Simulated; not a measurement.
Calculated with an electronic-structure code (gas phase, PBE0-D4/def2-TZVP geometries, no zero-point term in ΔE). CCSD(T)/CBS is the MP2 limit (def2-TZVPP, def2-QZVPP) plus CCSD(T) − MP2 in def2-TZVPP, frozen cores. DFT in def2-TZVPP. B3LYP here is the variant with VWN-RPA as its local correlation; programs differ in this. HSE06 is defined as in plane-wave codes. For Se outer-core shells are correlated without core-valence functions, which leaves a few kJ/mol of doubt a bond. Scalar relativity is left out up to krypton. Each species was taken in one conformer, which may not be the lowest.

Reaction (redistribution): `O[Si](F)(Cl)Cl` + `CO[SiH](F)[SeH]` → `CO[Si](F)(Cl)Cl` + `O[SiH](F)[SeH]`

`O[Si](F)(Cl)Cl`:

Z-matrix (Å, degrees):
```
Si
F 1 1.579
Cl 1 2.026 2 106.6
O 1 1.612 2 111.1 3 121.9
Cl 1 2.011 2 108.3 3 -119.9
H 4 0.959 1 118.9 2 -75.5
```

`CO[SiH](F)[SeH]`:

Z-matrix (Å, degrees):
```
C
O 1 1.412
H 1 1.094 2 111.3
H 1 1.094 2 111.1 3 121.4
H 1 1.090 2 107.8 3 -119.6
Si 2 1.621 1 126.2 3 -51.4
Se 6 2.264 2 112.7 1 55.0
F 6 1.586 2 104.4 1 176.0
H 6 1.479 2 113.4 1 -65.9
H 7 1.470 6 91.9 2 51.8
```

`CO[Si](F)(Cl)Cl`:

Z-matrix (Å, degrees):
```
C
O 1 1.418
H 1 1.093 2 110.8
H 1 1.093 2 110.9 3 -121.6
H 1 1.089 2 107.5 3 119.2
Si 2 1.604 1 126.7 3 66.4
Cl 6 2.012 2 108.1 1 175.2
F 6 1.581 2 111.1 1 -65.7
Cl 6 2.028 2 111.5 1 52.9
```

`O[SiH](F)[SeH]`:

Z-matrix (Å, degrees):
```
Si
F 1 1.593
Se 1 2.267 2 103.3
O 1 1.626 2 111.6 3 121.4
H 1 1.471 2 108.6 3 -122.2
H 3 1.470 1 91.2 2 177.2
H 4 0.960 1 118.0 2 -73.2
```

| level | ΔE (kcal/mol) |
| --- | --- |
| B97M-V | -1.5 |
| B3LYP-D4 | -1.9 |
| r2SCAN0-D4 | -1.6 |
| ωB97X-V | -1.8 |
| r2SCAN | -1.6 |
| HSE06 | -1.6 |
| MP2/def2-QZVPP | -1.7 |
| SCS-MP2/def2-QZVPP | -1.7 |

(1) What does CCSD(T)/CBS give? (Estimate.)

Largest T1 diagnostic among the species: 0.011.

## Answers

(1) Computed: -1.6 kcal/mol. The listed levels differ from it by 0.1, -0.3, 0.0, -0.2, 0.0, 0.0, -0.1, -0.1 kcal/mol.

Leaving LDA and LC-ωPBE aside and taking each functional with its dispersion term where it has one, the values, not all of them listed here, spread over 0.5 kcal/mol, from BLYP-D4 to B97M-V.

CCSD(T)/CBS has its own doubt, a few kJ/mol and more with outer-core shells, so smaller differences from it don't rank the levels.

Wall times of runs on species here (6 to 10 atoms): BLYP-D4/def2-TZVPP single point (4 runs), 1.3 to 2.6 s each; PBE0-D4/def2-TZVPP single point (4 runs), 2 to 4 s each; B3LYP-D4/def2-TZVPP single point (4 runs), 2.9 to 6 s each; B97M-V/def2-TZVPP single point (4 runs), 4.3 to 9 s each; PBE0-D4/def2-TZVP relaxation (4 runs), 23 to 54 s each; PBE0-D4/def2-TZVP vibrational analysis (4 runs), 67 s to 2 min each. They ran on 2 to 4 threads of Intel Xeon 6975P-C or Intel Xeon Platinum 8488C (where recorded). Some hosts were shared with other jobs. The program was a development build.
